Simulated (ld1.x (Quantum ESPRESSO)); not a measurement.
Gd: excitation energies, all-electron against TM

| Item | Value |
| --- | --- |
| Element | Gd |
| Generator | ld1.x (Quantum ESPRESSO) 7.5 |
| Type | norm-conserving Troullier–Martins (Kleinman–Bylander form) |
| Functional | PBE |
| Relativity | scalar-relativistic |
| Frozen core | [Kr] 4d10 4f7 |
| Valence charge | 11 |
| Reference configuration | 5s2 5p6 5d1 6s1.75 6p0 (charge +0.25) |
| Partial waves | 5p (bound): rc 2.00 bohr; 5d (bound): rc 2.30 bohr; 5f channel at -0.05 Ry: rc 1.80 bohr; 5s (bound): rc 2.00 bohr |
| Local potential | the s channel |
| Core correction | a·sin(br)/r model core inside 1.10 bohr |

Occupied shells without a wave of their own: 6s. They enter only through the test configuration that unscreens the potential, and ld1.x also counts them in the model core charge.

Energies are relative to the spin-unpolarised reference configuration 5s2 5p6 5d1 6s1.75 6p0; without spin polarisation the order of configurations can differ from experiment.

ld1.x takes every shell without a wave as core, so the model core holds the 6s electrons as well and exchange and correlation see them twice. This cancels in the reference configuration, but the file is broken for other ones, and its errors say nothing about a proper core correction.

```json
{"valence configuration": "5s2 5p6 5d1 6s2 6p0", "charge": "0", "ΔE all-electron (eV)": "-1.183", "error AE − PS (meV)": "+166"}
{"valence configuration": "5s2 5p6 5d1 6s1 6p0", "charge": "+1", "ΔE all-electron (eV)": "5.462", "error AE − PS (meV)": "-762"}
{"valence configuration": "5s2 5p6 5d1 6s0 6p0", "charge": "+2", "ΔE all-electron (eV)": "17.562", "error AE − PS (meV)": "-2526"}
{"valence configuration": "5s2 5p6 5d1 6s0 6p1", "charge": "+1", "ΔE all-electron (eV)": "9.037", "error AE − PS (meV)": "-1802"}
{"valence configuration": "5s2 5p6 5d1 6s1.5 6p0", "charge": "+0.5", "ΔE all-electron (eV)": "1.495", "error AE − PS (meV)": "-207"}
{"valence configuration": "5s2 5p6 5d2 6s1 6p0", "charge": "0", "ΔE all-electron (eV)": "0.587", "error AE − PS (meV)": "-482"}
{"valence configuration": "5s1 5p6 5d1 6s2 6p0", "charge": "+1", "ΔE all-electron (eV)": "54.139", "error AE − PS (meV)": "+105"}
```

Levels in the configuration 5s1 5p6 5d1 6s2 6p0:

```csv
level,all-electron (eV),pseudo (eV)
5s,-61.323,-61.524
5p,-38.233,-38.246
5d,-11.256,-11.146
6s,-10.710,-12.049
```

These tests converged, but a pseudo level misses the all-electron one widely, so the file describes the atom poorly there or has found another state: 5s2 5p6 5d1 6s0 6p0: empty 6s by 2.2 eV.

Note: ghost state, extra bound levels that the all-electron valence spectrum of the same l lacks: f at -12.2 eV. A true bound ghost makes a file unfit for plane-wave use. The potential misses its own reference levels by up to 0.7 eV.

The run behind this took 1.9 s of wall time on one thread (processor not recorded).
